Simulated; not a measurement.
The geometry has C3v symmetry (within 0.05 Å) and had no frequency check at the DFT level, so a distortion to lower symmetry isn't ruled out.

Z-matrix (Å, degrees):
```
Ge
Ge 1 2.4618
Ge 2 2.4369 1 105.04
H 3 1.5878 2 100.38 1 177.53
Ge 3 2.4023 4 105.74 2 111.39
H 5 1.5870 3 105.04 4 71.96
Ge 2 2.4377 3 115.89 4 -66.92
H 7 1.5876 2 100.21 3 66.82
Ge 7 2.4021 8 105.57 2 -110.62
H 9 1.5874 7 105.30 8 -71.69
Ge 9 2.4379 10 100.06 7 110.14
Ge 5 2.4380 6 99.95 3 -109.89
Ge 12 2.4383 5 115.87 6 -67.26
H 13 1.5871 12 99.93 5 67.58
Ge 13 2.4027 14 105.04 12 -110.11
H 15 1.5877 13 105.60 14 -72.23
Ge 15 2.4371 16 100.38 13 111.37
Ge 17 2.4373 15 115.54 16 67.23
H 18 1.5876 17 100.27 15 -67.39
Ge 18 2.4024 19 105.49 17 111.00
H 20 1.5873 18 105.21 19 72.09
Ge 20 2.4380 21 100.03 18 -110.31
Ge 11 2.4390 9 116.17 10 66.89
H 23 1.5872 11 99.98 9 -67.02
Ge 23 2.4022 24 105.18 11 109.83
H 25 1.5878 23 105.71 24 71.64
Ge 25 2.4368 26 100.29 23 -111.03
Ge 27 2.4371 25 115.89 26 -66.89
H 28 1.5878 27 100.26 25 67.10
Ge 28 2.4026 29 105.69 27 -111.17
H 30 1.5871 28 105.08 29 -71.90
Ge 17 2.4617 15 105.02 16 -177.47
Ge 27 2.4625 25 105.02 26 177.78
Ge 22 2.4627 20 105.48 21 176.29
Ge 12 2.4628 5 105.62 6 176.24
Ge 11 2.4628 9 105.52 10 -176.60
```
Charge 0, spin multiplicity 1.

Estimate the vertical ionisation energy (Delta-SCF), vertical electron affinity (Delta-SCF), LUMO, HOMO, HOMO–LUMO gap, total energy and dipole moment that PBE-D3(BJ)/def2-SVP // GFN2-xTB returns for this input.


```
Property                                         Value
--------------------------------------  --------------
vertical ionisation energy (Delta-SCF)         6.54 eV
vertical electron affinity (Delta-SCF)         3.19 eV
LUMO                                          -4.36 eV
HOMO                                          -5.36 eV
HOMO–LUMO gap                                  1.00 eV
total energy                            -49842.0202 Ha
dipole moment                                   0.05 D
```
